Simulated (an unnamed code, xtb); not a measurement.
One start relaxed at several levels (xtb for GFN2-xTB, else the unnamed code in def2-TZVP; the unnamed code runs restricted): CH9NSi2 (intended: SMILES C[Si@H](N)[SiH3]), positions of C1 and Si2 exchanged.

```xyz
13

C      0.0911     0.3048     0.4068
Si     1.1845    -1.2023     0.5356
N     -1.4485     0.0016     1.2657
Si    -0.3290     0.7297    -1.7443
H      0.6696    -2.0725     0.0793
H      1.3954    -1.4152     1.6037
H      2.1376    -1.0138     0.0004
H      0.7730     1.4588     1.0109
H     -2.0030     0.8849     1.2100
H     -1.2086    -0.1401     2.2722
H     -1.0067    -0.4288    -2.3447
H     -1.1931     1.9148    -1.8478
H      0.9378     0.9778    -2.4481
```
Charge 0, spin multiplicity 1.

Bonds are judged by distance (1.2 times the sum of covalent radii, 1.32 for bridging hydrogen, 1.5 where pieces are held stiffly; atoms across a flat four-ring of two O, N, S or halogen bridges, and doubly bridged s-block atoms, are not joined).

```csv
level,first stationary point,lowering from it (kcal/mol),final structure,point group,C–N bonds (Å),C–Si bonds (Å),C–H bonds (Å),lowest mode (cm⁻¹),"rough cost (core-s, shared machine)"
GFN2-xTB,minimum,0.0,NC([SiH3])[SiH3],Cs,1.466,1.908,1.106,120,-
PBE,minimum,0.0,NC([SiH3])[SiH3],Cs,1.475,1.897,1.113,117,400
PBE0,minimum,0.0,NC([SiH3])[SiH3],Cs,1.464,1.884,1.105,118,600
```

GFN2-xTB: Another start of this set ends 16.8 kcal/mol lower at this level (the intended structure, SMILES C[Si@H](N)[SiH3]; C1).
PBE: Another start of this set ends 35.2 kcal/mol lower at this level (the intended structure, SMILES C[Si@H](N)[SiH3]; C1).
PBE0: Another start of this set ends 35.5 kcal/mol lower at this level (the intended structure, SMILES C[Si@H](N)[SiH3]; C1).
